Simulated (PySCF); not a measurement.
# Peak assignment

Molfile (atoms numbered from 1):
```
C5H8F2OSi
     RDKit          3D

 17 17  0  0  0  0  0  0  0  0999 V2000
   -1.6093    1.7431   -0.5334 C   0  0  0  0  0  0  0  0  0  0  0  0
   -0.3568    0.7482    0.4868 Si  0  0  2  0  0  4  0  0  0  0  0  0
    1.4504    1.1827    0.2788 C   0  0  0  0  0  0  0  0  0  0  0  0
    2.0771    0.1855   -0.3503 C   0  0  0  0  0  0  0  0  0  0  0  0
    1.4265   -0.9213   -0.7603 O   0  0  0  0  0  0  0  0  0  0  0  0
    0.0449   -0.9309   -0.4033 C   0  0  1  0  0  0  0  0  0  0  0  0
   -0.1991   -2.1348    0.4857 C   0  0  0  0  0  0  0  0  0  0  0  0
   -1.5320   -2.3213    0.6566 F   0  0  0  0  0  0  0  0  0  0  0  0
    0.3120   -1.9449    1.7283 F   0  0  0  0  0  0  0  0  0  0  0  0
   -2.5827    1.2611   -0.5402 H   0  0  0  0  0  0  0  0  0  0  0  0
   -1.2885    1.8639   -1.5647 H   0  0  0  0  0  0  0  0  0  0  0  0
   -1.7370    2.7331   -0.1088 H   0  0  0  0  0  0  0  0  0  0  0  0
   -0.8267    0.5121    1.8522 H   0  0  0  0  0  0  0  0  0  0  0  0
    1.9847    2.0571    0.5972 H   0  0  0  0  0  0  0  0  0  0  0  0
    3.1260    0.1453   -0.6085 H   0  0  0  0  0  0  0  0  0  0  0  0
   -0.5282   -1.0974   -1.3205 H   0  0  0  0  0  0  0  0  0  0  0  0
    0.2317   -3.0694    0.0946 H   0  0  0  0  0  0  0  0  0  0  0  0
  1  2  1  0
  2  3  1  0
  3  4  2  0
  4  5  1  0
  5  6  1  0
  6  7  1  0
  7  8  1  0
  7  9  1  0
  6  2  1  0
  1 10  1  0
  1 11  1  0
  1 12  1  0
  2 13  1  1
  3 14  1  0
  4 15  1  0
  6 16  1  6
  7 17  1  0
M  END
```

Isolated molecule, a single conformation, fast rotation and ring inversion assumed for equivalent nuclei, non-relativistic. Shieldings: GIAO PBE0/pcSseg-1; geometry: GFN2-xTB; PySCF 2.14.

Shifts are taken against calculated references (same method and geometry level): ¹³C (σ = 186.93 ppm), ¹H (σ = 31.72 ppm) against TMS.

Question: Assign these signals to the numbered atoms. ¹³C{¹H} NMR (computed): δ 171.1, 122.4, 94.9, 76.8, -1.4.

Answer: 
171.1 → C4, alkene carbon bearing oxygen: an sp2 carbon further deshielded by the attached heteroatom
122.4 → C7, sp3 CH bonded to 2 F: 2 electronegative neighbours deshield it
94.9 → C3, β carbon of an enol-ether or enamine type C=C: the O or N lone pair pushes π density onto this β carbon and shields it
76.8 → C6, sp3 CH bonded to O and Si: the inductive effect lowers its shielding
-1.4 → C1, methyl carbon bonded to Si: an electropositive neighbour leaves it electron-rich and shielded

Question: Assign these signals to the numbered atoms. ¹H NMR (600 MHz, computed): δ 7.14 (d, 1H), 6.48 (m, 1H), 5.33 (m, 1H), 4.82 (m, 1H), 3.94 (m, 1H), 0.37 (d, 3H).

Answer: 
7.14 → H15, hydrogen on an alkene carbon bearing oxygen: olefinic region
6.48 → H17, hydrogen on an sp3 CH bonded to 2 F: its carbon carries F, an electronegative neighbour
5.33 → H13, hydrogen on a silicon bonded to 3 C, in a 5-membered ring
4.82 → H14, hydrogen on a β carbon of an enol-ether or enamine type C=C: lone-pair donation from O or N shields it, upfield of ordinary alkene protons
3.94 → H16, hydrogen on an sp3 CH bonded to O and Si: its carbon carries O, an electronegative neighbour
0.37 → H10/H11/H12, hydrogen on a methyl carbon bonded to Si: an electropositive neighbour shields it, as in TMS itself

Splittings by ¹⁹F in the carbon and heteronuclear signals aren't shown, as no couplings were computed. Shifts are as computed. Against solution values, carbons near 30 ppm lie about +3 ppm off and those near 130 ppm about +5 ppm. Of 1211 compounds with measured shifts, 218 miss one by over three times the rms of a fit or turn the order of signals round; such compounds aren't used in these exercises. No couplings were computed; multiplicities are counted from neighbouring protons, with m where these are inequivalent, close in shift, in a saturated or five-membered ring or joined by F or P, and br s for small geminal =CH2 splittings.

Cost: the PBE0/pcSseg-1 NMR shielding run behind this (17 atoms in its input) took 1.7 min of wall time on one thread of AMD EPYC, with a peak memory of 0.89 GiB. The host was shared, so the time is rough.
